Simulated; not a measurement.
`ClC[CH2][InH2]` + `CB(Cl)Cl` → `C[B](Cl)[InH2]` + `ClCCCl`  (formal exchange of groups at the In–C bond)

Calculated with an electronic-structure code (gas phase, PBE0-D4/def2-TZVP geometries, no zero-point term in ΔE). CCSD(T)/CBS is the MP2 limit (def2-TZVPP, def2-QZVPP) plus CCSD(T) − MP2 in def2-TZVPP, frozen cores. This one scheme is used for every species. DFT in def2-TZVPP. def2 core potentials past Kr. For In outer-core shells are correlated without core-valence functions, which leaves a few kJ/mol of doubt a bond. One conformer a species, not always the lowest. Close contacts that the SMILES don't draw, and that count in the energies: In···Cl 2.94 Å in `ClC[CH2][InH2]`.

| species | PBE-D4 energy (Eh) |
| --- | --- |
| `ClC[CH2][InH2]` | -729.87559 |
| `CB(Cl)Cl` | -984.83697 |
| `C[B](Cl)[InH2]` | -716.05472 |
| `ClCCCl` | -998.60186 |

Task: Work out ΔE.

Result: ΔE = (-716.05472) + (-998.60186) − (-729.87559) − (-984.83697) = 0.05598 Eh = +147.0 kJ/mol. CCSD(T)/CBS gives +155.3 kJ/mol.

Largest T1 diagnostic among the species: 0.014.

The D4 term adds +4.6 kJ/mol with B3LYP and +2.3 kJ/mol with PBE0; it sums over pairs of atoms, weighted by their polarisabilities, and B3LYP, whose exchange is more repulsive, gets the larger term. In def2-TZVPP, CCSD(T) changes the Hartree–Fock value by +12.0 kJ/mol (the triples alone add +2.9 kJ/mol) and MP2 changes it by +21.5 kJ/mol.

B3LYP here is the variant with VWN-RPA as its local correlation; programs differ in this.

Wall-clock times of runs on species here (7 to 10 atoms): PBE-D4/def2-TZVPP single point (4 runs), 1.4 to 3.2 s each on 2 to 4 threads; PBE0-D4/def2-TZVP vibrational analysis (3 runs), 52 s to 2.5 min each on 2 to 4 threads, plus one NVIDIA H100 GPU for one of the runs. They ran on AMD EPYC 7R13 or Arm Neoverse V1. The hosts and some GPUs were shared, so the times are rough. The program was a development build.
